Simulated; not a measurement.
Computed with an electronic-structure code on PBE0-D4/def2-TZVP structures; ΔE is electronic, products minus reactants. CCSD(T)/CBS is the MP2 limit (def2-TZVPP, def2-QZVPP) plus CCSD(T) − MP2 in def2-TZVPP, frozen cores. This one scheme is used for every species. Functionals use def2-TZVPP. Each species was taken in one conformer, which may not be the lowest.

Consider the ligand exchange at the Si–N bond: `C=N/C=N/[SiH3]` + `CB(N)O` → `CB(N)O[SiH3]` + `C=NC=N`.

CCSD(T)/CBS gives -52.3 kJ/mol.

Q: Another level gave -50.0 kJ/mol. Which?
A. PBE-D4/def2-TZVPP
B. HF/def2-TZVPP
C. CCSD/def2-TZVPP
D. B2PLYP/def2-TZVPP

A: D. B2PLYP -50.0, PBE-D4 -41.3, CCSD/def2-TZVPP -54.8, HF/def2-TZVPP -59.6 kJ/mol.

Largest T1 diagnostic among the species: 0.015.

In def2-TZVPP, CCSD(T) changes the Hartree–Fock value by +5.9 kJ/mol (the triples alone add +1.1 kJ/mol) and MP2 changes it by +10.4 kJ/mol. From PBE to PBE0 (25 % exact exchange), in def2-TZVPP and without D4, ΔE moves by −4.0 kJ/mol.

CCSD(T)/CBS has its own doubt, a few kJ/mol and more with outer-core shells, so smaller differences from it don't rank the levels.

Wall-clock times of runs on species here (8 to 13 atoms): PBE0-D4/def2-TZVPP single point (4 runs), 2.5 to 3.2 s each; PBE0-D4/def2-TZVP vibrational analysis (3 runs), 77 s to 2.8 min each. They ran on 2 to 4 threads of Arm Neoverse V1 (where recorded). Some hosts were shared with other jobs. The program was a development build.
